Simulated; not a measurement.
Program: an electronic-structure code.

The input (input.yaml):

```yaml
accuracy: low
crystal:
  lattice:
    - [7.120367, 0.0, 0.0]
    - [0.0, 7.120367, 0.0]
    - [0.0, 0.0, 7.120367]
  atoms:
    - { symbol: O, position: [0.83384598, 0.32645136, 0.83223837] }
    - { symbol: H, position: [0.89550698, 0.22883243, 0.76050117] }
    - { symbol: H, position: [0.90287208, 0.43688841, 0.7787412] }
    - { symbol: O, position: [0.100533, 0.55923322, 0.64983378] }
    - { symbol: H, position: [0.10241, 0.64035315, 0.53454387] }
    - { symbol: H, position: [0.15073045, 0.42920253, 0.60506826] }
    - { symbol: O, position: [0.10688965, 0.7062782, 0.33172762] }
    - { symbol: H, position: [0.18291503, 0.82475802, 0.30581885] }
    - { symbol: H, position: [0.00764359, 0.7419235, 0.23694122] }
    - { symbol: O, position: [0.87418955, 0.21178238, 0.19938776] }
    - { symbol: H, position: [0.89523994, 0.23738602, 0.06793672] }
    - { symbol: H, position: [0.99213959, 0.20578916, 0.27710897] }
    - { symbol: O, position: [0.8339768, 0.78153726, 1.1029552] }
    - { symbol: H, position: [0.79455862, 0.91145348, 1.12323847] }
    - { symbol: H, position: [0.74788261, 0.68346647, 1.16275831] }
    - { symbol: O, position: [0.17690318, 0.22659647, 0.51620421] }
    - { symbol: H, position: [0.27038353, 0.18501237, 0.42571928] }
    - { symbol: H, position: [0.18545895, 0.12474339, 0.6116514] }
    - { symbol: O, position: [0.38035567, 0.95938023, 0.19555774] }
    - { symbol: H, position: [0.29991033, 0.95881051, 0.07835857] }
    - { symbol: H, position: [0.42632344, 0.82896651, 0.20241403] }
    - { symbol: O, position: [0.28095254, 0.58750676, -0.00054794] }
    - { symbol: H, position: [0.23687361, 0.5668926, -0.12832668] }
    - { symbol: H, position: [0.18433484, 0.59479241, 0.09300031] }
    - { symbol: O, position: [0.20346265, 0.97100731, 0.81507144] }
    - { symbol: H, position: [0.12791528, 0.85669166, 0.81683382] }
    - { symbol: H, position: [0.32984792, 0.92980046, 0.7633506] }
    - { symbol: O, position: [0.60846291, 0.50872366, 0.23656752] }
    - { symbol: H, position: [0.69600934, 0.3985495, 0.25548105] }
    - { symbol: H, position: [0.5228287, 0.48894944, 0.12634557] }
    - { symbol: O, position: [0.53339457, 0.89275313, 0.62740703] }
    - { symbol: C, position: [0.65198436, 1.00254773, 0.57689865] }
    - { symbol: H, position: [0.63050969, 1.16263377, 0.57576814] }
    - { symbol: H, position: [0.78934996, 0.95490627, 0.51767548] }
basis:
  ecutwfc: 420.0
kpoints:
  mp_grid: { grid: [1, 1, 1] }
hamiltonian:
  xc: pbesol
scf:
  occupations: { method: fermi_dirac, width: 0.05 }
  lower_state_search: "off"
  max_iter: 75
md:
  timestep: 0.5
  n_steps: 25
  ensemble: nvt_langevin
  temperature: 100000.0
  initial_velocities: maxwell_boltzmann
  seed: 610701
  friction: 0.5
  masses: [{ species: H, mass: 2.014 }]
```

Run as:

```bash
$ dft run input.yaml --threads 1 --pin off --max-ram 3072MiB --backend cpu --events-out ev --progress --plain --runs-dir out
```

What happens when this is run, and what is wrong with the input?

The starting temperature is far beyond what bonds survive. The program accepted the input, but its numbers aren't properties of this system. All steps were run.

```
md step     0: t =     0.00 fs  T = 97058.8 K  F+E_penalty+E_count = -6763.09468129 eV  E_kin = 426.557996 eV  (9 SCF iters)
md step     1: t =     0.50 fs  T = 103683.1 K  F+E_penalty+E_count = -6758.06584020 eV  E_kin = 455.670844 eV  (11 SCF iters)
md step     2: t =     1.00 fs  T = 114131.8 K  F+E_penalty+E_count = -6742.60417748 eV  E_kin = 501.590805 eV  (12 SCF iters)
md step     3: t =     1.50 fs  T = 115733.3 K  F+E_penalty+E_count = -6732.50981250 eV  E_kin = 508.629535 eV  (12 SCF iters)
md step     4: t =     2.00 fs  T = 101992.6 K  F+E_penalty+E_count = -6730.60442261 eV  E_kin = 448.241106 eV  (13 SCF iters)
md step     5: t =     2.50 fs  T = 111849.3 K  F+E_penalty+E_count = -6727.05670116 eV  E_kin = 491.559773 eV  (14 SCF iters)
md step     6: t =     3.00 fs  T = 108131.7 K  F+E_penalty+E_count = -6719.60314860 eV  E_kin = 475.221473 eV  (25 SCF iters)
md step     7: t =     3.50 fs  T = 114534.1 K  F+E_penalty+E_count = -6710.07029802 eV  E_kin = 503.358949 eV  (25 SCF iters)
md step     8: t =     4.00 fs  T = 105257.5 K  F+E_penalty+E_count = -6705.72304851 eV  E_kin = 462.589818 eV  (23 SCF iters)
md step     9: t =     4.50 fs  T = 100217.7 K  F+E_penalty+E_count = -6699.79870908 eV  E_kin = 440.440834 eV  (21 SCF iters)
md step    10: t =     5.00 fs  T = 102073.8 K  F+E_penalty+E_count = -6702.09073050 eV  E_kin = 448.597889 eV  (19 SCF iters)
md step    11: t =     5.50 fs  T = 87554.0 K  F+E_penalty+E_count = -6706.45888165 eV  E_kin = 384.785919 eV  (20 SCF iters)
md step    12: t =     6.00 fs  T = 92135.0 K  F+E_penalty+E_count = -6706.24976983 eV  E_kin = 404.918580 eV  (23 SCF iters)
md step    13: t =     6.50 fs  T = 80333.5 K  F+E_penalty+E_count = -6702.14021680 eV  E_kin = 353.052841 eV  (19 SCF iters)
md step    14: t =     7.00 fs  T = 79832.1 K  F+E_penalty+E_count = -6696.58420488 eV  E_kin = 350.849099 eV  (19 SCF iters)
md step    15: t =     7.50 fs  T = 79440.8 K  F+E_penalty+E_count = -6696.97594633 eV  E_kin = 349.129659 eV  (15 SCF iters)
md step    16: t =     8.00 fs  T = 87525.2 K  F+E_penalty+E_count = -6697.88588027 eV  E_kin = 384.659418 eV  (14 SCF iters)
md step    17: t =     8.50 fs  T = 85854.2 K  F+E_penalty+E_count = -6694.41005221 eV  E_kin = 377.315290 eV  (12 SCF iters)
md step    18: t =     9.00 fs  T = 98612.3 K  F+E_penalty+E_count = -6695.09449931 eV  E_kin = 433.385471 eV  (13 SCF iters)
md step    19: t =     9.50 fs  T = 115018.8 K  F+E_penalty+E_count = -6698.66708292 eV  E_kin = 505.489178 eV  (17 SCF iters)
md step    20: t =    10.00 fs  T = 97962.2 K  F+E_penalty+E_count = -6696.58876791 eV  E_kin = 430.528281 eV  (21 SCF iters)
md step    21: t =    10.50 fs  T = 94631.6 K  F+E_penalty+E_count = -6696.83951296 eV  E_kin = 415.890913 eV  (18 SCF iters)
md step    22: t =    11.00 fs  T = 85924.9 K  F+E_penalty+E_count = -6698.87200717 eV  E_kin = 377.626090 eV  (18 SCF iters)
md step    23: t =    11.50 fs  T = 105300.5 K  F+E_penalty+E_count = -6700.45723569 eV  E_kin = 462.778764 eV  (17 SCF iters)
md step    24: t =    12.00 fs  T = 90026.1 K  F+E_penalty+E_count = -6699.65249388 eV  E_kin = 395.650258 eV  (14 SCF iters)
md step    25: t =    12.50 fs  T = 97261.0 K  F+E_penalty+E_count = -6700.41375570 eV  E_kin = 427.446493 eV  (16 SCF iters)
```

Time and hardware: the PBEsol dynamics run behind this (34 atoms in its input) took 1.8 min on one thread of Arm Neoverse V1, with a peak memory of 0.41 GiB. The host was shared, and the program was a development build.
